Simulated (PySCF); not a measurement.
Electron correlation in Po (polonium, neutral)

[Xe] 4f14 5d10 6s2 6p3 6d1, high-spin 5D determinant (an excited configuration). Calculation: PySCF 2.14, in aug-cc-pVTZ-DK3; the spin-free X2C one-electron Hamiltonian (Gaussian nucleus). Frozen: [Xe] 4f14 5d10; 6 electrons correlated.

```tsv
level	correlation energy (mhartree)
CCSD	-70.28
(T)	-1.91
CCSD(T)	-72.19
```

Diagnostics: T1 = 0.0057, D1 = 0.0097, largest double amplitude 0.032.

Spin-orbit coupling is strong in this species (close to jj coupling), so the high-spin LS determinant is a model state, not a physical level. The outer electron is Rydberg-like, and this basis confines it to a smaller radius and binds it less than a complete one would.

Cost of the coupled-cluster step: roughly 3 core-seconds, for 6 correlated electrons.

Iterations:

```
CC2 = 0
CCSD nocc = (np.int64(5), np.int64(1)), nmo = (45, 45)
frozen orbitals [[0, 1, 2, 3, 4, 5, 6, 7, 8, 9, 10, 11, 12, 13, 14, 15, 16, 17, 18, 19, 20, 21, 22, 23, 24, 25, 26, 27, 28, 29, 30, 31, 32, 33, 34, 35, 36, 37, 38], [0, 1, 2, 3, 4, 5, 6, 7, 8, 9, 10, 11, 12, 13, 14, 15, 16, 17, 18, 19, 20, 21, 22, 23, 24, 25, 26, 27, 28, 29, 30, 31, 32, 33, 34, 35, 36, 37, 38]]
max_cycle = 100
direct = 0
conv_tol = 1e-08
conv_tol_normt = 1e-06
diis_space = 8
diis_start_cycle = 0
Init t2, MP2 energy = -0.0589821389104234
Init E_corr(UCCSD) = -0.0589821389105442
cycle = 1  E_corr(UCCSD) = -0.0679582442503402  dE = -0.00897610534  norm(t1,t2) = 0.0342409
cycle = 2  E_corr(UCCSD) = -0.0696713350839498  dE = -0.00171309083  norm(t1,t2) = 0.00992214
cycle = 3  E_corr(UCCSD) = -0.0703061326465116  dE = -0.000634797563  norm(t1,t2) = 0.00370125
cycle = 4  E_corr(UCCSD) = -0.070277723109291  dE = 2.84095372e-05  norm(t1,t2) = 0.000664486
cycle = 5  E_corr(UCCSD) = -0.0702790594770678  dE = -1.33636778e-06  norm(t1,t2) = 0.000122999
cycle = 6  E_corr(UCCSD) = -0.0702788913955926  dE = 1.68081475e-07  norm(t1,t2) = 2.09435e-05
cycle = 7  E_corr(UCCSD) = -0.0702790279017868  dE = -1.36506194e-07  norm(t1,t2) = 3.88984e-06
cycle = 8  E_corr(UCCSD) = -0.0702790053993673  dE = 2.25024195e-08  norm(t1,t2) = 7.6343e-07
cycle = 9  E_corr(UCCSD) = -0.0702790049578519  dE = 4.4151538e-10  norm(t1,t2) = 1.83585e-07
UCCSD converged
E(UCCSD) = -22189.09507009972  E_corr = -0.07027900495785189
UCCSD(T) correction = -0.00190997779215808
```

Spin-orbit coupling is strong in this species, so the high-spin LS determinant is a model state.
